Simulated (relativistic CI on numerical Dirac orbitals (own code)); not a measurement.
# Cf LXXXII: q coefficients and field-shift factors

These numbers are calculated, not measured: Dirac-Coulomb-Breit CI, KLI orbitals optimised for each configuration, derivatives by finite differences, unscaled Slater integrals, QED left out (own radial code, finite nucleus).

Configuration list (outside the closed core [Ne]): 3s²3p⁵, 3s²3p⁴3d, 3s3p⁶, 3s²3p³3d², 3s3p⁵3d, 3p⁵3d², 3s3p⁴3d², 3p⁶3d. Levels of other configurations are missing.

With x = (α/α₀)² − 1 an excitation energy changes as ω = ω₀ + qx; K = 2q/ω₀ is the relative enhancement. Terms are leading LS components, so labels can repeat. The field-shift factor is F = δν/δ⟨r²⟩ for the transition from the lowest level.

Lowest level 3s²3p⁵ ²P°3/2.

```tsv
Level	ω₀ (cm⁻¹)	q (cm⁻¹)	K	F (GHz/fm²)
3s²3p⁴3d ²D3/2	2794403	284700	0.204	162
3s²3p⁴3d ⁴D5/2	2875307	284700	0.198	169
3s²3p⁴3d ⁴P1/2	2885429	293400	0.203	134
3s²3p⁴3d ²F7/2	2890893	257700	0.178	174
3s²3p⁴3d ²D3/2	3146900	297100	0.189	183
3s²3p⁴3d ²F7/2	5136691	2.7e+06	1.05	412
3s²3p⁴3d ⁴F9/2	5155659	2.687e+06	1.04	430
3s²3p⁴3d ²P1/2	5269993	2.739e+06	1.04	296
3s²3p⁴3d ²D5/2	5506026	2.73e+06	0.992	420
3s²3p⁴3d ²P3/2	5593198	2.741e+06	0.98	424
3s²3p⁴3d ²D5/2	5645860	2.742e+06	0.972	393
3s²3p³3d² ⁴F°3/2	5736496	589500	0.206	388
3s²3p³3d² ²F°5/2	5813932	588900	0.203	374
```

At this charge energies of transitions that change n are usually good to better than 1 %, and those within a shell (Δn = 0) to a few per cent.
